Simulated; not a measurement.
Values are calculated unless marked as measured or tabulated.
The chromium ion Cr+, configuration [Ar] 3d5. Code: a radial shooting solver on a logarithmic mesh with Libxc functionals. Model: non-relativistic Kohn-Sham, exchange-only PBE, spin-polarised, spherical densities, point nucleus; open shells are filled with parallel spins first.

Normalised radial functions P(r) = r R(r), r in bohr:

```
   r/bohr * 3d up (the largest magnitude, 0.815, reaches the edge; | marks zero)
 0.008303 *
  0.01064 *
  0.01374 *
  0.01761 *
  0.02257 *
  0.02892 *
  0.03736 *
  0.04788 *
  0.06135 |*
  0.07862 | *
   0.1016 |  *
   0.1301 |     *
   0.1668 |        *
   0.2137 |              *
   0.2761 |                      *
   0.3538 |                               *
   0.4533 |                                         *
   0.5856 |                                                 *
   0.7504 |                                                      *
   0.9616 |                                                      *
    1.232 |                                                 *
    1.592 |                                         *
     2.04 |                               *
    2.614 |                      *
     3.35 |             *
    4.327 |      *
    5.545 |  *
```

3d up: eigenvalue -10.427 eV, 0 radial nodes, <r> = 1.40 bohr, 90 % of the charge inside 2.51 bohr.

Run time: the run behind this needed 0.14 s (wall time) on one thread (processor not recorded).
